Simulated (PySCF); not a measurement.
CCl3F. Atoms are numbered in the order given.

```xyz
5

F      0.0000     0.0000     1.5902
C      0.0000     0.0000     0.2571
Cl     1.4634     0.8449    -0.3109
Cl     0.0000    -1.6898    -0.3109
Cl    -1.4634     0.8449    -0.3109
```

Geometry optimised at B3LYP-D3(BJ)/def2-SVP.

All values below come from PBE/def2-TZVP (PySCF).

ESP charges are fitted to the potential on shells at 1.4 to 2.0 van der Waals radii. Atomic charges (e):

```
atom  Löwdin  meta-Löwdin  ESP fit    IAO
----  ------  -----------  -------  -----
F1      0.22        -0.21     0.08  -0.22
C2     -1.27         0.28    -0.33   0.25
Cl3     0.35        -0.03     0.09  -0.01
Cl4     0.35        -0.03     0.08  -0.01
Cl5     0.35        -0.03     0.09  -0.01
```

Computed Mayer and Wiberg (Löwdin basis) orders of the bonds:
```csv
bond,Mayer,Wiberg
F1–C2,1.17,1.86
C2–Cl3,1.17,1.70
C2–Cl4,1.17,1.70
C2–Cl5,1.17,1.70
```
